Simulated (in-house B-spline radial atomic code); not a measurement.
Inner levels of fermium as electrons are removed. A shift is the extra binding of the orbital against the neutral atom ([Rn] 5f5/2(6) 5f7/2(6) 7s2). The density at the nucleus is averaged over the nuclear charge. Computed with a radial B-spline atomic code at the basis-set limit: Dirac-Hartree-Fock, jj configuration that fills j = l - 1/2 first, finite nuclei.

A number in brackets counts the electrons of a j subshell.

```json
{"ion": "Fm72+", "configuration": "[Ar] 3d10", "shift of 1s1/2 (eV)": "5084.17", "shift of 2p3/2 (eV)": "4939.59", "shift of 2s1/2 (eV)": "4945.74", "radius of 1s1/2 (bohr)": "0.012002", "radius of 2p3/2 (bohr)": "0.050705", "radius of 2s1/2 (bohr)": "0.049332", "Σ<r²> (bohr²)": "0.34772", "change of density at nucleus (bohr⁻³)": "-127055"}
{"ion": "Fm73+", "configuration": "[Ar] 3d3/2(4) 3d5/2(5)", "shift of 1s1/2 (eV)": "5324.51", "shift of 2p3/2 (eV)": "5169.11", "shift of 2s1/2 (eV)": "5179.06", "radius of 1s1/2 (bohr)": "0.012002", "radius of 2p3/2 (bohr)": "0.050663", "radius of 2s1/2 (bohr)": "0.049311", "Σ<r²> (bohr²)": "0.32746", "change of density at nucleus (bohr⁻³)": "-122755"}
{"ion": "Fm74+", "configuration": "[Ar] 3d3/2(4) 3d5/2(4)", "shift of 1s1/2 (eV)": "5567.25", "shift of 2p3/2 (eV)": "5400.66", "shift of 2s1/2 (eV)": "5414.5", "radius of 1s1/2 (bohr)": "0.012002", "radius of 2p3/2 (bohr)": "0.050619", "radius of 2s1/2 (bohr)": "0.049289", "Σ<r²> (bohr²)": "0.30763", "change of density at nucleus (bohr⁻³)": "-118392"}
{"ion": "Fm75+", "configuration": "[Ar] 3d3/2(4) 3d5/2(3)", "shift of 1s1/2 (eV)": "5812.38", "shift of 2p3/2 (eV)": "5634.25", "shift of 2s1/2 (eV)": "5652.05", "radius of 1s1/2 (bohr)": "0.012002", "radius of 2p3/2 (bohr)": "0.050576", "radius of 2s1/2 (bohr)": "0.049266", "Σ<r²> (bohr²)": "0.28822", "change of density at nucleus (bohr⁻³)": "-113966"}
{"ion": "Fm76+", "configuration": "[Ar] 3d3/2(4) 3d5/2(2)", "shift of 1s1/2 (eV)": "6059.92", "shift of 2p3/2 (eV)": "5869.88", "shift of 2s1/2 (eV)": "5891.71", "radius of 1s1/2 (bohr)": "0.012002", "radius of 2p3/2 (bohr)": "0.050531", "radius of 2s1/2 (bohr)": "0.049243", "Σ<r²> (bohr²)": "0.26921", "change of density at nucleus (bohr⁻³)": "-109475"}
{"ion": "Fm77+", "configuration": "[Ar] 3d3/2(4) 3d5/2(1)", "shift of 1s1/2 (eV)": "6309.85", "shift of 2p3/2 (eV)": "6107.53", "shift of 2s1/2 (eV)": "6133.46", "radius of 1s1/2 (bohr)": "0.012002", "radius of 2p3/2 (bohr)": "0.050486", "radius of 2s1/2 (bohr)": "0.049219", "Σ<r²> (bohr²)": "0.2506", "change of density at nucleus (bohr⁻³)": "-104922"}
{"ion": "Fm78+", "configuration": "[Ar] 3d3/2(4)", "shift of 1s1/2 (eV)": "6562.18", "shift of 2p3/2 (eV)": "6347.2", "shift of 2s1/2 (eV)": "6377.31", "radius of 1s1/2 (bohr)": "0.012002", "radius of 2p3/2 (bohr)": "0.05044", "radius of 2s1/2 (bohr)": "0.049195", "Σ<r²> (bohr²)": "0.23238", "change of density at nucleus (bohr⁻³)": "-100304"}
{"ion": "Fm79+", "configuration": "[Ar] 3d3/2(3)", "shift of 1s1/2 (eV)": "6831.42", "shift of 2p3/2 (eV)": "6605.16", "shift of 2s1/2 (eV)": "6634.32", "radius of 1s1/2 (bohr)": "0.012002", "radius of 2p3/2 (bohr)": "0.050395", "radius of 2s1/2 (bohr)": "0.049165", "Σ<r²> (bohr²)": "0.21567", "change of density at nucleus (bohr⁻³)": "-95025.3"}
{"ion": "Fm80+", "configuration": "[Ar] 3d3/2(2)", "shift of 1s1/2 (eV)": "7103.34", "shift of 2p3/2 (eV)": "6865.42", "shift of 2s1/2 (eV)": "6893.59", "radius of 1s1/2 (bohr)": "0.012003", "radius of 2p3/2 (bohr)": "0.050351", "radius of 2s1/2 (bohr)": "0.049135", "Σ<r²> (bohr²)": "0.19931", "change of density at nucleus (bohr⁻³)": "-89670.9"}
{"ion": "Fm81+", "configuration": "[Ar] 3d3/2(1)", "shift of 1s1/2 (eV)": "7377.97", "shift of 2p3/2 (eV)": "7127.99", "shift of 2s1/2 (eV)": "7155.13", "radius of 1s1/2 (bohr)": "0.012003", "radius of 2p3/2 (bohr)": "0.050305", "radius of 2s1/2 (bohr)": "0.049104", "Σ<r²> (bohr²)": "0.1833", "change of density at nucleus (bohr⁻³)": "-84240.5"}
{"ion": "Fm82+", "configuration": "[Ne] 3s2 3p6", "shift of 1s1/2 (eV)": "7655.29", "shift of 2p3/2 (eV)": "7392.86", "shift of 2s1/2 (eV)": "7418.93", "radius of 1s1/2 (bohr)": "0.012003", "radius of 2p3/2 (bohr)": "0.050259", "radius of 2s1/2 (bohr)": "0.049073", "Σ<r²> (bohr²)": "0.16763", "change of density at nucleus (bohr⁻³)": "-78733.6"}
{"ion": "Fm83+", "configuration": "[Ne] 3s2 3p1/2(2) 3p3/2(3)", "shift of 1s1/2 (eV)": "7931.34", "shift of 2p3/2 (eV)": "7626.38", "shift of 2s1/2 (eV)": "7657.32", "radius of 1s1/2 (bohr)": "0.012002", "radius of 2p3/2 (bohr)": "0.050254", "radius of 2s1/2 (bohr)": "0.049041", "Σ<r²> (bohr²)": "0.14684", "change of density at nucleus (bohr⁻³)": "-72590.5"}
{"ion": "Fm84+", "configuration": "[Ne] 3s2 3p1/2(2) 3p3/2(2)", "shift of 1s1/2 (eV)": "8209.46", "shift of 2p3/2 (eV)": "7861.39", "shift of 2s1/2 (eV)": "7897.24", "radius of 1s1/2 (bohr)": "0.012", "radius of 2p3/2 (bohr)": "0.050212", "radius of 2s1/2 (bohr)": "0.04901", "Σ<r²> (bohr²)": "0.12634", "change of density at nucleus (bohr⁻³)": "-66383.2"}
{"ion": "Fm85+", "configuration": "[Ne] 3s2 3p1/2(2) 3p3/2(1)", "shift of 1s1/2 (eV)": "8489.66", "shift of 2p3/2 (eV)": "8097.88", "shift of 2s1/2 (eV)": "8138.69", "radius of 1s1/2 (bohr)": "0.011999", "radius of 2p3/2 (bohr)": "0.050169", "radius of 2s1/2 (bohr)": "0.048978", "Σ<r²> (bohr²)": "0.10614", "change of density at nucleus (bohr⁻³)": "-60111.1"}
{"ion": "Fm86+", "configuration": "[Ne] 3s2 3p1/2(2)", "shift of 1s1/2 (eV)": "8771.93", "shift of 2p3/2 (eV)": "8335.85", "shift of 2s1/2 (eV)": "8381.65", "radius of 1s1/2 (bohr)": "0.011998", "radius of 2p3/2 (bohr)": "0.050125", "radius of 2s1/2 (bohr)": "0.048945", "Σ<r²> (bohr²)": "0.086213", "change of density at nucleus (bohr⁻³)": "-53774.4"}
{"ion": "Fm87+", "configuration": "[Ne] 3s2 3p1/2(1)", "shift of 1s1/2 (eV)": "9118.21", "shift of 2p3/2 (eV)": "8609.8", "shift of 2s1/2 (eV)": "8656.55", "radius of 1s1/2 (bohr)": "0.011996", "radius of 2p3/2 (bohr)": "0.050058", "radius of 2s1/2 (bohr)": "0.048894", "Σ<r²> (bohr²)": "0.070927", "change of density at nucleus (bohr⁻³)": "-79020.8"}
{"ion": "Fm88+", "configuration": "[Ne] 3s2", "shift of 1s1/2 (eV)": "9467.42", "shift of 2p3/2 (eV)": "8885.6", "shift of 2s1/2 (eV)": "8933.3", "radius of 1s1/2 (bohr)": "0.011993", "radius of 2p3/2 (bohr)": "0.04999", "radius of 2s1/2 (bohr)": "0.048842", "Σ<r²> (bohr²)": "0.055878", "change of density at nucleus (bohr⁻³)": "-104833"}
{"ion": "Fm89+", "configuration": "[Ne] 3s1", "shift of 1s1/2 (eV)": "9774.95", "shift of 2p3/2 (eV)": "9141.22", "shift of 2s1/2 (eV)": "9182.17", "radius of 1s1/2 (bohr)": "0.011992", "radius of 2p3/2 (bohr)": "0.049936", "radius of 2s1/2 (bohr)": "0.048841", "Σ<r²> (bohr²)": "0.038926", "change of density at nucleus (bohr⁻³)": "-313777"}
```

Cost: 19 timed runs behind this needed 0.17 to 2.4 s of wall time each (median 0.31 s), on one thread (processor not recorded).
